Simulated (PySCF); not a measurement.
Substituent effects on heavy-element NMR

GIAO PBE0/pcSseg-1 with x2c-TZVPall-2c (s decontracted) on the heavy atoms, X2C, PBE0-D3(BJ)/def2-SVP geometries, gas phase, PySCF. M is the heaviest atom of each compound, L the lightest kind of atom bonded to it; the spin change is spin–orbit less spin-free X2C; one conformer each, equivalent atoms averaged; a dash stands where the basis or a missing run makes a value unusable.

Known, with spin–orbit coupling:
```csv
compound,M,"σ(M), ppm","δ(M), ppm (reference)",L,"σ(L), ppm","spin change at L, ppm","size of Vzz(M), au","ρ(M) less the first compound's, bohr⁻³"
[OsCp(CO)3]+,Os,8278,-5461 (OsO4),C,91.7,+1.3,2.74,–
```

Task: Fill in the table for: [OsCp(CO)2(H2O)]+; [OsCp(CO)2(PH3)]+; [OsCp(CO)2(C2H2)]+.

Result: 
```csv
compound,M,"σ(M), ppm","δ(M), ppm (reference)",L,"σ(L), ppm","spin change at L, ppm","size of Vzz(M), au","ρ(M) less the first compound's, bohr⁻³"
[OsCp(CO)2(H2O)]+,Os,5446,-2622 (OsO4),C,94.4,+1.5,4.31,-10.1
[OsCp(CO)2(PH3)]+,Os,8270,-5454 (OsO4),C,94.3,+1.3,2.78,-1.7
[OsCp(CO)2(C2H2)]+,Os,7847,-5029 (OsO4),C,89.6,+1.7,2.44,-3.6
```

Timing: 8 timed runs behind this (inputs of 17 to 19 atoms) needed 3.7 to 37 min of wall time each (median 11 min), on one thread of AMD EPYC 7R13 or Arm Neoverse N1. The hosts were shared, so the times are rough.
